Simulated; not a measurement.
Species: In38+. Configuration: [Ne] 3s1 (the NIST ground configuration).

All-electron calculation, scalar-relativistic Kohn-Sham, RPBE, spin-polarised, spherical densities, finite nucleus; open shells are filled with parallel spins first (spin-orbit coupling, left out, can overturn this in heavy ions); Fermi nuclear charge, rms radius 4.6156 fm. Program: a radial shooting solver on a logarithmic mesh with Libxc functionals.

Energy parts (eV):
| part | energy |
|---|---|
| total | -125482.061 |
| kinetic | 131948.302 |
| electron-nucleus | -269643.423 |
| Hartree | 14562.028 |
| exchange-correlation | -2348.968 |

Orbitals (lengths in bohr, moments of r in powers of bohr; r(90%) holds 90 % of the orbital's charge):
orbital  occ.  eigenvalue (eV)  r(90%)
1s up       1        -30130.96  0.0533
1s down     1        -30128.71  0.0533
2s up       1        -6392.422   0.194
2s down     1        -6389.491   0.194
2p up       3        -5993.183   0.178
2p down     3        -5990.587   0.178
3s up       1        -2602.369   0.439
3s down     0        -2589.312   0.438
3p up       0        -2478.383   0.432
3p down     0        -2466.001   0.431
4s up       0        -1401.766   0.783

The highest occupied level is 3s up at -2602.4 eV. The electron density at the nucleus is 1.787e+05 e/bohr^3 (large components only).

The calculation behind this took 0.14 s (wall time) on one thread of Arm Neoverse N1. The host was shared, so the time is rough.
